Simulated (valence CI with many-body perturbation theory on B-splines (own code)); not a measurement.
# Db XXXV: what the settings do

Computed by relativistic CI+MBPT: three valence electrons over a frozen Dirac-Fock core [Xe] 4f14, radial functions for each j: 6 s, 6 p, 5 d, 5 f, 1 g, with the one-electron correlation potential Σ1 (screened to all orders), the two-electron term Σ2, the three-electron term Σ3, Breit, model QED; selected single and double excitations, second order for the rest, scaled by the run's own slope (own B-spline code, finite nucleus).

The last digits are not significant, and no measured levels were compared; by estimate large intervals hold to a few tenths of a per cent, small ones and those within an open d or f shell to about a per cent. Only levels of the ground parity were solved; by the run's estimate the other parity begins above the list, which can be wrong where configurations are misplaced.

The reference run has the lowest level (5d3/2^3) J=3/2 and an ionisation energy of 1128.23 eV. Its largest variational space holds 2275 state functions.

Levels are named by their leading jj configuration (3d3/2^4 stands for four electrons in 3d with j = 3/2), which in mixed levels can hold well under half, so a name can repeat and another be missing. Letters in brackets count levels of one name in rising energy.

Changed runs:
A. Breit term on → off
B. hole-hole ladder in Σ2 on → off
C. scale of Σ1 1 → 0.9
D. correlating orbitals by l 3 3 3 3 1 → 2 2 1 1 0; natural orbitals for correlation on → off (bad on purpose)

Excitation energies of the reference run in cm⁻¹, and shifts in cm⁻¹:

```csv
Level,Reference,A,B,C,D
(5d3/2^2 5d5/2) J=5/2 [a],195997,+3096,-1190,-177,-515
(5d3/2^2 5d5/2) J=3/2,208434,+2998,-569,-175,-99
(5d3/2^2 5d5/2) J=7/2,221241,+3335,-1171,-179,+186
(5d3/2^2 5d5/2) J=1/2,221327,+3052,+15,-176,+221
(5d3/2^2 5d5/2) J=9/2,221389,+3423,-1802,-177,+339
(5d3/2^2 5d5/2) J=5/2 [b],275191,+3095,+1099,-180,+964
(5d3/2 5d5/2^2) J=7/2 [a],413123,+6197,-1466,-352,-395
(5d3/2 5d5/2^2) J=9/2,425634,+6426,-1845,-354,-83
(5d3/2 5d5/2^2) J=3/2 [a],434460,+6029,+279,-352,-23
(5d3/2 5d5/2^2) J=1/2,441342,+6085,+433,-353,+391
(5d3/2 5d5/2^2) J=5/2 [a],442641,+6053,-365,-350,+176
(5d3/2 5d5/2^2) J=11/2,447963,+6599,-2272,-354,+633
Ionisation energy (eV),1128.23,+0.92,-0.25,-0.26,-0.11
```

Timing: 5 timed runs behind this took 28 to 36 s of wall time each (median 35 s), on one thread of Intel Xeon 6975P-C (Granite Rapids). The hosts were shared, so the times are rough.
